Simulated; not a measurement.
Calculation: PBE0-D3(BJ)/def2-TZVP. In this run the bonds changed from the drawn structure B=BC=N. No frequencies were computed at this level; a stability line speaks of the orbitals, not of the geometry.

Input:
```yaml
crystal:
  periodic: [false, false, false]
  atoms:
    - { symbol: B, position_ang: [2.067022, 0.347021, -0.277424] }
    - { symbol: B, position_ang: [0.674665, 0.15582, 0.182313] }
    - { symbol: C, position_ang: [-0.72864, -0.098405, 0.515358] }
    - { symbol: N, position_ang: [-1.790146, -0.63904, 0.092037] }
    - { symbol: H, position_ang: [3.0913, 0.39828, -0.807644] }
    - { symbol: H, position_ang: [-0.690653, 0.429698, 1.51443] }
    - { symbol: H, position_ang: [-2.623539, -0.593371, 0.669412] }
basis:
  gaussian: { orbitals: def2-tzvp }
hamiltonian:
  xc: pbe0
  dispersion: d3bj
relax:
  max_steps: 150
```

Output:

```
[...]
mean field -3919.81221443 eV, -144.0504419362 hartree, gradient 1.8e-5 eV, S^2 0.000000; 0 other end points of the search recorded, 0 dependent functions left out
reference -3919.81224406 eV, -144.0504430252 hartree; 13, 13 occupied and 129, 129 virtual orbitals, 805 factors
relax step   7: F+E_penalty+E_count = -3919.91549961 eV  Δ(F+E_penalty+E_count) = -7.136e-2 eV  max|allowed force component| = 2.463e0 eV/Å  Δτ_max = 0.1999 Å  (44 SCF iters, accepted)
these checks for a lower state are left out or cut short: starts, cluster_reference, orbital_swaps, neighbouring_geometries, increment
805 factors; their error is unknown
mean field -3919.97411290 eV, -144.0563915950 hartree, gradient 1.3e-5 eV, S^2 0.000000; 0 other end points of the search recorded, 0 dependent functions left out
reference -3919.97414227 eV, -144.0563926745 hartree; 13, 13 occupied and 129, 129 virtual orbitals, 805 factors
relax step   8: F+E_penalty+E_count = -3920.06976601 eV  Δ(F+E_penalty+E_count) = -1.543e-1 eV  max|allowed force component| = 2.919e0 eV/Å  Δτ_max = 0.1976 Å  (41 SCF iters, accepted)
these checks for a lower state are left out or cut short: starts, cluster_reference, orbital_swaps, neighbouring_geometries, increment
805 factors; their error is unknown
mean field -3920.12768451 eV, -144.0620352479 hartree, gradient 1.2e-5 eV, S^2 0.000000; 0 other end points of the search recorded, 0 dependent functions left out
reference -3920.12771356 eV, -144.0620363154 hartree; 13, 13 occupied and 129, 129 virtual orbitals, 805 factors
relax step   9: F+E_penalty+E_count = -3920.22439487 eV  Δ(F+E_penalty+E_count) = -1.546e-1 eV  max|allowed force component| = 2.758e0 eV/Å  Δτ_max = 0.1924 Å  (41 SCF iters, accepted)
these checks for a lower state are left out or cut short: starts, cluster_reference, orbital_swaps, neighbouring_geometries, increment
805 factors; their error is unknown
mean field evaluation 96: about -3920.3476 eV, gradient 5.7e-3 eV
mean field -3920.35173676 eV, -144.0702690162 hartree, gradient 1.3e-5 eV, S^2 0.000000; 0 other end points of the search recorded, 0 dependent functions left out
reference -3920.35176544 eV, -144.0702700701 hartree; 13, 13 occupied and 129, 129 virtual orbitals, 805 factors
relax step  10: F+E_penalty+E_count = -3920.45000805 eV  Δ(F+E_penalty+E_count) = -2.256e-1 eV  max|allowed force component| = 2.007e0 eV/Å  Δτ_max = 0.1942 Å  (41 SCF iters, accepted)
these checks for a lower state are left out or cut short: starts, cluster_reference, orbital_swaps, neighbouring_geometries, increment
805 factors; their error is unknown
mean field -3920.50385461 eV, -144.0758592439 hartree, gradient 2.7e-5 eV, S^2 0.000000; 0 other end points of the search recorded, 0 dependent functions left out
reference -3920.50388303 eV, -144.0758602882 hartree; 13, 13 occupied and 129, 129 virtual orbitals, 805 factors
relax step  11: F+E_penalty+E_count = -3920.60176658 eV  Δ(F+E_penalty+E_count) = -1.518e-1 eV  max|allowed force component| = 6.481e-1 eV/Å  Δτ_max = 0.1931 Å  (36 SCF iters, accepted)
these checks for a lower state are left out or cut short: starts, cluster_reference, orbital_swaps, neighbouring_geometries, increment
805 factors; their error is unknown
mean field -3920.65625837 eV, -144.0814599790 hartree, gradient 2.0e-5 eV, S^2 0.000000; 0 other end points of the search recorded, 0 dependent functions left out
reference -3920.65628671 eV, -144.0814610202 hartree; 13, 13 occupied and 129, 129 virtual orbitals, 805 factors
relax step  12: F+E_penalty+E_count = -3920.75276387 eV  Δ(F+E_penalty+E_count) = -1.510e-1 eV  max|allowed force component| = 1.466e0 eV/Å  Δτ_max = 0.1909 Å  (37 SCF iters, accepted)
these checks for a lower state are left out or cut short: starts, cluster_reference, orbital_swaps, neighbouring_geometries, increment
805 factors; their error is unknown
mean field -3920.84631135 eV, -144.0884442972 hartree, gradient 9.8e-6 eV, S^2 0.000000; 0 other end points of the search recorded, 0 dependent functions left out
reference -3920.84634009 eV, -144.0884453533 hartree; 13, 13 occupied and 129, 129 virtual orbitals, 805 factors
relax step  13: F+E_penalty+E_count = -3920.93929754 eV  Δ(F+E_penalty+E_count) = -1.865e-1 eV  max|allowed force component| = 2.016e0 eV/Å  Δτ_max = 0.1914 Å  (41 SCF iters, accepted)
these checks for a lower state are left out or cut short: starts, cluster_reference, orbital_swaps, neighbouring_geometries, increment
805 factors; their error is unknown
mean field evaluation 128: about -3921.0639 eV, gradient 9.0e-5 eV
mean field -3921.06394655 eV, -144.0964422431 hartree, gradient 9.0e-6 eV, S^2 0.000000; 0 other end points of the search recorded, 0 dependent functions left out
reference -3921.06397631 eV, -144.0964433369 hartree; 13, 13 occupied and 129, 129 virtual orbitals, 805 factors
relax step  14: F+E_penalty+E_count = -3921.15293140 eV  Δ(F+E_penalty+E_count) = -2.136e-1 eV  max|allowed force component| = 1.792e0 eV/Å  Δτ_max = 0.1972 Å  (39 SCF iters, accepted)
these checks for a lower state are left out or cut short: starts, cluster_reference, orbital_swaps, neighbouring_geometries, increment
805 factors; their error is unknown
mean field -3921.14013294 eV, -144.0992420412 hartree, gradient 8.6e-6 eV, S^2 0.000000; 0 other end points of the search recorded, 0 dependent functions left out
reference -3921.14016253 eV, -144.0992431287 hartree; 13, 13 occupied and 129, 129 virtual orbitals, 805 factors
relax step  15: F+E_penalty+E_count = -3921.23086119 eV  Δ(F+E_penalty+E_count) = -7.793e-2 eV  max|allowed force component| = 3.335e0 eV/Å  Δτ_max = 0.2000 Å  (38 SCF iters, accepted)
these checks for a lower state are left out or cut short: starts, cluster_reference, orbital_swaps, neighbouring_geometries, increment
805 factors; their error is unknown
mean field -3921.28402791 eV, -144.1045300838 hartree, gradient 2.5e-5 eV, S^2 0.000000; 0 other end points of the search recorded, 0 dependent functions left out
reference -3921.28405776 eV, -144.1045311809 hartree; 13, 13 occupied and 129, 129 virtual orbitals, 805 factors
relax step  16: F+E_penalty+E_count = -3921.37232847 eV  Δ(F+E_penalty+E_count) = -1.415e-1 eV  max|allowed force component| = 2.036e0 eV/Å  Δτ_max = 0.1607 Å  (33 SCF iters, accepted)
these checks for a lower state are left out or cut short: starts, cluster_reference, orbital_swaps, neighbouring_geometries, increment
805 factors; their error is unknown
mean field -3921.31359738 eV, -144.1056167419 hartree, gradient 8.8e-6 eV, S^2 0.000000; 0 other end points of the search recorded, 0 dependent functions left out
reference -3921.31362720 eV, -144.1056178378 hartree; 13, 13 occupied and 129, 129 virtual orbitals, 805 factors
relax step  17: F+E_penalty+E_count = -3921.40205657 eV  Δ(F+E_penalty+E_count) = -2.973e-2 eV  max|allowed force component| = 2.235e0 eV/Å  Δτ_max = 0.1480 Å  (40 SCF iters, accepted)
these checks for a lower state are left out or cut short: starts, cluster_reference, orbital_swaps, neighbouring_geometries, increment
805 factors; their error is unknown
mean field evaluation 160: about -3921.3625 eV, gradient 1.7e-5 eV
mean field -3921.36245108 eV, -144.1074120821 hartree, gradient 1.7e-5 eV, S^2 0.000000; 0 other end points of the search recorded, 0 dependent functions left out
reference -3921.36248077 eV, -144.1074131732 hartree; 13, 13 occupied and 129, 129 virtual orbitals, 805 factors
relax step  18: F+E_penalty+E_count = -3921.45085067 eV  Δ(F+E_penalty+E_count) = -4.879e-2 eV  max|allowed force component| = 3.993e-1 eV/Å  Δτ_max = 0.0525 Å  (35 SCF iters, accepted)
these checks for a lower state are left out or cut short: starts, cluster_reference, orbital_swaps, neighbouring_geometries, increment
805 factors; their error is unknown
mean field -3921.37003292 eV, -144.1076907096 hartree, gradient 2.2e-5 eV, S^2 0.000000; 0 other end points of the search recorded, 0 dependent functions left out
reference -3921.37006244 eV, -144.1076917948 hartree; 13, 13 occupied and 129, 129 virtual orbitals, 805 factors
relax step  19: F+E_penalty+E_count = -3921.45864954 eV  Δ(F+E_penalty+E_count) = -7.799e-3 eV  max|allowed force component| = 2.352e-1 eV/Å  Δτ_max = 0.0585 Å  (32 SCF iters, accepted)
these checks for a lower state are left out or cut short: starts, cluster_reference, orbital_swaps, neighbouring_geometries, increment
805 factors; their error is unknown
mean field -3921.36950961 eV, -144.1076714784 hartree, gradient 1.3e-5 eV, S^2 0.000000; 0 other end points of the search recorded, 0 dependent functions left out
reference -3921.36953911 eV, -144.1076725626 hartree; 13, 13 occupied and 129, 129 virtual orbitals, 805 factors
relax step  20: F+E_penalty+E_count = -3921.45774132 eV  Δ(F+E_penalty+E_count) = +9.082e-4 eV  max|allowed force component| = 2.659e-1 eV/Å  Δτ_max = 0.0666 Å  (34 SCF iters, rejected (line search))
these checks for a lower state are left out or cut short: starts, cluster_reference, orbital_swaps, neighbouring_geometries, increment
805 factors; their error is unknown
mean field -3921.37544778 eV, -144.1078897022 hartree, gradient 8.6e-6 eV, S^2 0.000000; 0 other end points of the search recorded, 0 dependent functions left out
reference -3921.37547724 eV, -144.1078907849 hartree; 13, 13 occupied and 129, 129 virtual orbitals, 805 factors
relax step  21: F+E_penalty+E_count = -3921.46405842 eV  Δ(F+E_penalty+E_count) = -5.409e-3 eV  max|allowed force component| = 8.574e-2 eV/Å  Δτ_max = 0.0327 Å  (34 SCF iters, accepted)
these checks for a lower state are left out or cut short: starts, cluster_reference, orbital_swaps, neighbouring_geometries, increment
805 factors; their error is unknown
mean field -3921.36492259 eV, -144.1075029086 hartree, gradient 2.7e-5 eV, S^2 0.000000; 0 other end points of the search recorded, 0 dependent functions left out
reference -3921.36495205 eV, -144.1075039911 hartree; 13, 13 occupied and 129, 129 virtual orbitals, 805 factors
relax step  22: F+E_penalty+E_count = -3921.45335768 eV  Δ(F+E_penalty+E_count) = +1.070e-2 eV  max|allowed force component| = 2.101e-1 eV/Å  Δτ_max = 0.0545 Å  (33 SCF iters, rejected (line search))
these checks for a lower state are left out or cut short: starts, cluster_reference, orbital_swaps, neighbouring_geometries, increment
805 factors; their error is unknown
mean field evaluation 192: about -3921.3764 eV, gradient 2.7e-1 eV
mean field -3921.37654407 eV, -144.1079299900 hartree, gradient 8.4e-6 eV, S^2 0.000000; 0 other end points of the search recorded, 0 dependent functions left out
reference -3921.37657356 eV, -144.1079310739 hartree; 13, 13 occupied and 129, 129 virtual orbitals, 805 factors
relax step  23: F+E_penalty+E_count = -3921.46521109 eV  Δ(F+E_penalty+E_count) = -1.153e-3 eV  max|allowed force component| = 2.903e-2 eV/Å  Δτ_max = 0.0266 Å  (34 SCF iters, accepted)
these checks for a lower state are left out or cut short: starts, cluster_reference, orbital_swaps, neighbouring_geometries, increment
805 factors; their error is unknown
mean field -3921.37657353 eV, -144.1079310728 hartree, gradient 7.6e-6 eV, S^2 0.000000; 0 other end points of the search recorded, 0 dependent functions left out
reference -3921.37660303 eV, -144.1079321568 hartree; 13, 13 occupied and 129, 129 virtual orbitals, 805 factors
relax step  24: F+E_penalty+E_count = -3921.46527508 eV  Δ(F+E_penalty+E_count) = -6.399e-5 eV  max|allowed force component| = 1.092e-2 eV/Å  Δτ_max = 0.0024 Å  (36 SCF iters, accepted)
these checks for a lower state are left out or cut short: starts, cluster_reference, orbital_swaps, neighbouring_geometries, increment
805 factors; their error is unknown
mean field -3921.37651468 eV, -144.1079289100 hartree, gradient 8.0e-6 eV, S^2 0.000000; 0 other end points of the search recorded, 0 dependent functions left out
reference -3921.37654419 eV, -144.1079299944 hartree; 13, 13 occupied and 129, 129 virtual orbitals, 805 factors
relax step  25: F+E_penalty+E_count = -3921.46523160 eV  Δ(F+E_penalty+E_count) = +4.347e-5 eV  max|allowed force component| = 2.389e-2 eV/Å  Δτ_max = 0.0082 Å  (35 SCF iters, rejected (line search))
these checks for a lower state are left out or cut short: starts, cluster_reference, orbital_swaps, neighbouring_geometries, increment
805 factors; their error is unknown
mean field -3921.37658775 eV, -144.1079315953 hartree, gradient 7.7e-6 eV, S^2 0.000000; 0 other end points of the search recorded, 0 dependent functions left out
reference -3921.37661725 eV, -144.1079326795 hartree; 13, 13 occupied and 129, 129 virtual orbitals, 805 factors
relax step  26: F+E_penalty+E_count = -3921.46530402 eV  Δ(F+E_penalty+E_count) = -2.895e-5 eV  max|allowed force component| = 5.096e-3 eV/Å  Δτ_max = 0.0040 Å  (36 SCF iters, accepted)
805 factors; their error is unknown
mean field evaluation 224: about -3921.3766 eV, gradient 7.6e-6 eV
mean field -3921.37658775 eV, -144.1079315953 hartree, gradient 7.6e-6 eV, S^2 0.000000; 1 other end points of the search recorded, 0 dependent functions left out
reference -3921.37661725 eV, -144.1079326795 hartree; 13, 13 occupied and 129, 129 virtual orbitals, 805 factors
Total energy: -3921.46533352 eV, -144.1111929424 hartree
Atom 0 at     1.719609     0.422332    -0.253725 Å, force    -0.001666     0.000010    -0.000264 eV/Å
Atom 1 at     0.347232    -0.024832    -0.000421 Å, force    -0.002539     0.000937     0.001634 eV/Å
Atom 2 at    -0.998275    -0.400949     0.285456 Å, force     0.005096    -0.001380     0.003236 eV/Å
Atom 3 at    -2.097610    -0.818652     0.512841 Å, force     0.004616     0.000755    -0.003943 eV/Å
Atom 4 at     2.835978     0.795129    -0.270764 Å, force     0.001189    -0.001138    -0.000205 eV/Å
Atom 5 at     1.126514     0.276443     1.019348 Å, force    -0.002341     0.000099    -0.001718 eV/Å
Atom 6 at    -2.933439    -0.249468     0.595745 Å, force    -0.004355     0.000716     0.001259 eV/Å
Dipole moment:    -0.327269     0.197423     0.189169 e Å
```

Cost: about 80 core-seconds (a rough figure).
